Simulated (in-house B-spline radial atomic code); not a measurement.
**Db⁺: [Rn] 5f14 6d2 7s2**

All numbers are computed (Dirac-Kohn-Sham CAM-B3LYP, spherical fractional occupations; Fermi nucleus of rms radius 5.95995 fm) with an all-electron radial atomic-structure program (B-spline basis), not measured.

Effective charges: Z_r = [3n² - l(l+1)]/(2<r>) from the radius, Z_e = n√(-2ε) from the energy, and Slater's rules. Values are occupation-weighted means over j. An effective charge above Z reflects the relativistic contraction of the inner shells.

| shell | electrons | ε (eV) | <r> (bohr) | Z_r | Z_e | Slater |
| --- | --- | --- | --- | --- | --- | --- |
| 1s | 2 | -161280 | 0.01106 | 135.60 | 108.88 | 104.70 |
| 2s | 2 | -31827 | 0.04547 | 131.96 | 96.73 | 100.85 |
| 2p | 6 | -25842 | 0.04404 | 113.53 | 87.16 | 100.85 |
| 3s | 2 | -8389.1 | 0.1195 | 113.01 | 74.49 | 93.75 |
| 3p | 6 | -6741.1 | 0.1256 | 99.53 | 66.78 | 93.75 |
| 3d | 10 | -5247 | 0.1173 | 89.51 | 58.91 | 83.85 |
| 4s | 2 | -2317.7 | 0.257 | 93.39 | 52.21 | 77.25 |
| 4p | 6 | -1771.8 | 0.2801 | 82.12 | 45.65 | 77.25 |
| 4d | 10 | -1221.9 | 0.2928 | 71.73 | 37.91 | 65.85 |
| 4f | 14 | -737.77 | 0.281 | 64.05 | 29.46 | 54.45 |
| 5s | 2 | -567.66 | 0.5168 | 72.56 | 32.30 | 47.35 |
| 5p | 6 | -386.59 | 0.5845 | 62.44 | 26.65 | 47.35 |
| 5d | 10 | -196.82 | 0.677 | 50.96 | 19.02 | 33.85 |
| 6s | 2 | -97.658 | 1.116 | 48.39 | 16.07 | 15.35 |
| 6p | 6 | -52.513 | 1.396 | 37.96 | 11.79 | 15.35 |
| 5f | 14 | -36.448 | 0.8999 | 35.00 | 8.18 | 22.45 |
| 7s | 2 | -15.45 | 2.91 | 25.26 | 7.46 | 4.15 |
| 6d | 2 | -9.2233 | 2.359 | 21.62 | 4.94 | 4.65 |

The least bound orbital is 6d5/2 at -8.761 eV, while the most diffuse is 7s1/2 (<r> = 2.91 bohr against 2.429 bohr): energy order and size order differ.

Spin-orbit splittings of the orbital energies (j = l + 1/2 above j = l - 1/2 when positive): 2p 7574 eV, 3p 1807 eV, 3d 332.2 eV, 4p 502.1 eV, 4d 86.32 eV, 4f 24.6 eV, 5p 135.6 eV, 5d 19.86 eV, 6p 23.36 eV, 5f 3.388 eV, 6d 1.155 eV.

For the 1s electron the small component carries 17.5 % of the norm, the zero-frequency Breit interaction raises the level by 823.3 eV, self-energy by 616.9 eV, and vacuum polarisation lowers it by 191.2 eV.

The density falls to 0.001 bohr⁻³ at 4.562 bohr; Σ<r²> = 73.191 bohr² gives, by the non-relativistic formula and without the paramagnetism of open shells, a Langevin diamagnetic susceptibility of -57.97×10⁻⁶ cm³/mol.

Caution: exact exchange at fractional occupations of open shells leaves self-interaction of up to several eV.

Cost: the run behind this took 18 s of wall time on one thread (processor not recorded).
